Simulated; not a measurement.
Gas-phase reaction 3 R1 + R2 → 3 P1 + P2, each structure at its B3LYP-D3(BJ)/def2-TZVP stationary point, reached from a drawn start (curvature not checked).
R1, H2O (SMILES O) (charge 0, multiplicity 1):
| atom | x (Å) | y (Å) | z (Å) |
|---|---|---|---|
| O | 0.0000 | 0.0000 | 0.3896 |
| H | 0.0000 | 0.7650 | -0.1949 |
| H | 0.0000 | -0.7650 | -0.1949 |
P1: NH3 (SMILES N), charge 0, multiplicity 1.
R2, B3H6N3 (SMILES B1NBNBN1) (charge 0, multiplicity 1):
```xyz
12

B      1.4483     0.0000     0.0000
H      2.6408     0.0000     0.0000
N      0.7030     1.2176     0.0000
H      1.2063     2.0894     0.0000
B     -0.7241     1.2542     0.0000
H     -1.3204     2.2870     0.0000
N     -1.4059     0.0000     0.0000
H     -2.4127     0.0000     0.0000
B     -0.7241    -1.2542     0.0000
H     -1.3204    -2.2870     0.0000
N      0.7030    -1.2176     0.0000
H      1.2063    -2.0894     0.0000
```
P2: B3H3O3 (SMILES B1OBOBO1), charge 0, multiplicity 1.

P less R. No zero-point or thermal terms.

Correlated levels freeze the cores.

Programs: an electronic-structure code (Gaussian orbitals). No computed number here is a measurement.

What reaction energy does HF/cc-pVQZ give?

-31.3 kcal/mol

What is the computed reaction energy (MP2/cc-pVTZ)?

-20.6 kcal/mol

What is the computed reaction energy (CCSD/cc-pVDZ)?

-20.8 kcal/mol

The program is an electronic-structure code.
